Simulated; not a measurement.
Input: A basis named .json is the Basis Set Exchange file of that set.

Input:
```yaml
crystal:
  periodic: [false, false, false]
  atoms:
    - {symbol: Al, position_ang: [-0.00653357, 0.01315504, -0.00794229]}
    - {symbol: F, position_ang: [-1.39024871, -0.84274989, -0.23757517]}
    - {symbol: F, position_ang: [0.07204872, 1.54413220, -0.58607768]}
    - {symbol: O, position_ang: [1.32366063, -0.62215038, 0.79430802]}
    - {symbol: H, position_ang: [1.35945132, -1.50625337, 1.16166128]}
basis:
  gaussian:
    orbitals: cc-pwCVTZ.json
magnetization: {spin_polarized: false}
correlation: {method: ccsd_t, frozen_orbitals: {Al: 1, F: 0, H: 0, O: 0}}
```

Task: Which total energy does the run end on?

Result: -517.87029 Eh (CCSD(T,core; 1s of Na to Cl frozen)/cc-pwCVTZ). The run takes around 50 core-seconds (rough).
